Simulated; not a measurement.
Ideal-gas functions of CH₅BOZn (`C[BH][Zn][OH]`) at 400 K and 1 bar, from a frequency run at PBE0-D4/def2-TZVP.

Molar mass 109.25 g/mol, point group C1 (symmetry number 1), electronic degeneracy 1, moments of inertia 16.643, 242.207, 255.829 u Å². Harmonic wavenumbers (cm⁻¹, unscaled): 94, 111, 114, 156, 249, 452, 529, 655, 687, 779, 831, 1035, 1115, 1298, 1409, 1468, 2563, 2972, 3079, 3138, 3920.

Use S(trans) = R[1.5 ln M + 2.5 ln T − 1.1517]; rotational temperatures θ = 24.2544 K / I; S(rot) = R[ln(√π/σ · √(T³/θAθBθC)) + 1.5]; for each mode x = 1.438777 ν̃/T, S = R[x/(eˣ − 1) − ln(1 − e⁻ˣ)] and H = RT x/(eˣ − 1); 1 cm⁻¹ = 0.0119627 kJ/mol; R = 8.31446 J/(mol·K).

Task: By hand: the entropy, in J/(mol·K).

Result: Translation 173.5. Rotation: θ = 1.4573, 0.1001, 0.0948 K, giving 109.8. Vibration, mode by mode: 17.37, 16.00, 15.78, 13.23, 9.50, 5.13, 4.12, 2.88, 2.63, 2.03, 1.75, 0.97, 0.77, 0.45, 0.32, 0.27, 0.01, 0.00, 0.00, 0.00, 0.00, in all 93.2. Electronic 0.0. Sum 376.5 J/(mol·K).

Task: By hand: H − E and G − E in kJ/mol, counted from the electronic energy.

Result: Zero-point energy ½ × 26654 × 0.0119627 = 159.4; thermal vibration 18.8; translation, rotation and pV give 4 RT = 13.3. H − E = 191.5 kJ/mol, and G − E = 191.5 − 400 × 376.5/1000 = 40.9 kJ/mol.

Vibration gives 25 % of the entropy, 49.2 J/(mol·K) of it from the modes under 150 cm⁻¹: soft modes count most, and the harmonic formula is weakest for them. The sum counts one conformer and one mirror image; others add a mixing term.

Wall times of runs on this molecule (9 atoms): PBE0-D4/def2-TZVP relaxation, 25 s; PBE0-D4/def2-TZVP vibrational analysis, 66 s. They ran on 4 threads of Intel Xeon Platinum 8488C. The hosts were shared with other jobs. The program was a development build.
